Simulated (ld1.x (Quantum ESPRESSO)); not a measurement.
# Pseudopotential generation for antimony: PAW, PBEsol, non-relativistic.

Sb (Z = 51), PAW, made with ld1.x (Quantum ESPRESSO) 7.5 (PBEsol, non-relativistic). Core [Kr], reference 4d10 5s2 5p3. Waves: 5s (bound): rcut 1.35, rcutus 1.75 bohr; 5s channel at -0.5 Ry: rcut 1.35, rcutus 1.75 bohr; 5p (bound): rcut 1.35, rcutus 1.85 bohr; 5p channel at 0.3 Ry: rcut 1.35, rcutus 1.85 bohr; 4d (bound): rcut 1.15, rcutus 1.35 bohr; 4d channel at -0.2 Ry: rcut 1.15, rcutus 1.35 bohr. Local part: all-electron potential smoothed inside 1.40 bohr (lloc = -2). Core correction: Bessel-smoothed model core inside 0.95 bohr. Augmentation charge: PSQ, inside the norm-conserving radii.

Does this generation succeed?

No. ld1.x (Quantum ESPRESSO) 7.5 stopped with "run_pseudo: Errors in PS-KS equation": the pseudo-atom solver did not find the valence states with the expected number of nodes, which is the usual sign of a ghost state. Before that it printed "Warning: n=1, l=0 expected 0 nodes, found 1".

A run of the calculation behind this lasted 0.63 s of wall time on one thread (processor not recorded).
